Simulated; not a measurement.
Results of a calculation; reference values are marked as such.
Species: Fr73+. Configuration: [Ne] 3s2 3p2.

Level of theory: Dirac Kohn-Sham, BLYP, spin-unpolarised, spherical densities, finite nucleus; open shells fill j = l - 1/2 first; Fermi nuclear charge, rms radius 5.6951 fm (a radial shooting solver on a logarithmic mesh with Libxc functionals).

Energy parts (hartree):
part                       energy
total                 -17471.5892
kinetic                21872.0292
electron-nucleus      -40539.3980
Hartree                 1393.7398
exchange-correlation    -197.9602

Orbitals (lengths in bohr, moments of r in powers of bohr; r(90%) holds 90 % of the orbital's charge):
[
 {"orbital": "1s1/2", "occ.": "2", "eigenvalue (hartree)": "-3961.917", "r(90%)": "0.0273", "<r^4>": "2.620e-07", "small-component weight": "1.12e-01"},
 {"orbital": "2s1/2", "occ.": "2", "eigenvalue (hartree)": "-914.6347", "r(90%)": "0.0956", "<r^4>": "0.00003464", "small-component weight": "2.66e-02"},
 {"orbital": "2p1/2", "occ.": "2", "eigenvalue (hartree)": "-892.7993", "r(90%)": "0.0831", "<r^4>": "0.00001994", "small-component weight": "2.66e-02"},
 {"orbital": "2p3/2", "occ.": "4", "eigenvalue (hartree)": "-783.2809", "r(90%)": "0.0952", "<r^4>": "0.00003401", "small-component weight": "2.32e-02"},
 {"orbital": "3s1/2", "occ.": "2", "eigenvalue (hartree)": "-369.8627", "r(90%)": "0.217", "<r^4>": "0.0009480", "small-component weight": "1.05e-02"},
 {"orbital": "3p1/2", "occ.": "2", "eigenvalue (hartree)": "-361.8956", "r(90%)": "0.208", "<r^4>": "0.0007764", "small-component weight": "1.04e-02"},
 {"orbital": "3p3/2", "occ.": "0", "eigenvalue (hartree)": "-332.2045", "r(90%)": "0.226", "<r^4>": "0.001097", "small-component weight": "9.49e-03"}
]

The highest occupied level is 3p1/2 at -9847.7 eV. Summed over all electrons, <r^2> = 0.1279 bohr^2, which gives a Langevin (diamagnetic) susceptibility term of -0.101 x 10^-6 cm^3/mol. The density falls to 0.001 e/bohr^3 at r = 0.45 bohr.

Timing: the calculation behind this took 0.07 s of wall time on one thread (processor not recorded).
